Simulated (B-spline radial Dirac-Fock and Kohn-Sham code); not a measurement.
## Compton profile of Np⁴⁸⁺

System: neptunium as Np⁴⁸⁺, configuration [Kr] 4d9.

Input file task.json (cfg lists n, l and occupation; rrms is the nuclear radius in fm):

```json
{"items": [{
  "Z": 93,
  "q": 48,
  "cfg": [[1, 0, 2], [2, 0, 2], [2, 1, 6], [3, 0, 2], [3, 1, 6], [3, 2, 10], [4, 0, 2], [4, 1, 6], [4, 2, 9]],
  "A": 237,
  "rrms": 5.7436,
  "do": ["scatter"],
  "s": [0.0, 0.05, 0.1, 0.15, 0.2, 0.25, 0.3, 0.35, 0.4, 0.45, 0.5, 0.6, 0.7, 0.8, 0.9, 1.0, 1.1, 1.2, 1.4, 1.6, 1.8, 2.0, 2.5, 3.0, 3.5, 4.0, 5.0, 6.0],
  "pz": [0, 0.1, 0.2, 0.3, 0.4, 0.5, 0.6, 0.8, 1.0, 1.2, 1.4, 1.6, 1.8, 2.0, 2.5, 3.0, 4.0, 5.0, 7.0, 10.0, 15.0, 20.0, 30.0, 40.0, 60.0, 100.0],
  "hv_scatter": [2000, 5000, 10000, 20000, 30000, 50000, 100000, 200000]
}]}
```

Run with: `python xray_run.py task.json out`

Level of theory: the impulse approximation on Dirac-Fock orbitals of the configuration average with a finite nucleus; a radial atomic solver. pz is in atomic units of momentum; subshell profiles are per electron, for a selection of subshells; open shells are spread over both j values by their weights.

| pz | J total | J 2s1/2 | J 3p3/2 | J 4d5/2 |
| --- | --- | --- | --- | --- |
| 0 | 1.785 | 0.0262 | 0.0367 | 0.0514 |
| 0.6 | 1.780 | 0.0262 | 0.0367 | 0.0514 |
| 0.8 | 1.776 | 0.0262 | 0.0367 | 0.0514 |
| 1 | 1.771 | 0.0262 | 0.0367 | 0.0514 |
| 1.2 | 1.765 | 0.0261 | 0.0367 | 0.0514 |
| 1.4 | 1.758 | 0.0261 | 0.0367 | 0.0514 |
| 1.6 | 1.749 | 0.0260 | 0.0367 | 0.0514 |
| 1.8 | 1.740 | 0.0260 | 0.0367 | 0.0514 |
| 2 | 1.729 | 0.0259 | 0.0367 | 0.0514 |
| 2.5 | 1.696 | 0.0258 | 0.0366 | 0.0513 |
| 3 | 1.656 | 0.0256 | 0.0365 | 0.0511 |
| 4 | 1.553 | 0.0250 | 0.0360 | 0.0500 |
| 5 | 1.423 | 0.0244 | 0.0352 | 0.0474 |
| 7 | 1.128 | 0.0228 | 0.0319 | 0.0366 |
| 10 | 0.7540 | 0.0197 | 0.0237 | 0.0161 |
| 15 | 0.4439 | 0.0140 | 0.00975 | 0.00332 |
| 20 | 0.2869 | 0.00883 | 0.00316 | 0.00288 |
| 30 | 0.1254 | 0.00275 | 0.00165 | 0.00126 |
| 40 | 0.06116 | 0.000922 | 0.00130 | 0.000336 |
| 60 | 0.02016 | 0.000622 | 0.000373 | 2.58e-05 |
| 100 | 0.004793 | 0.000342 | 2.81e-05 | < 1e-6 |

J(0) = 1.785. The 4d5/2 subshell gives the largest part, 16 %.

Mean momentum ⟨p⟩ by subshell (a.u.): 1s1/2 114, 2s1/2 40.4, 2p1/2 52.3, 2p3/2 41.9, 3s1/2 20.2, 3p1/2 24.0, 3p3/2 20.9, 3d3/2 25.0, 3d5/2 24.1, 4s1/2 11.9, 4p1/2 13.4, 4p3/2 12.2, 4d3/2 13.8, 4d5/2 13.5.

Values without a named source are computed, but for edge energies of neutral atoms, which are taken from tables.
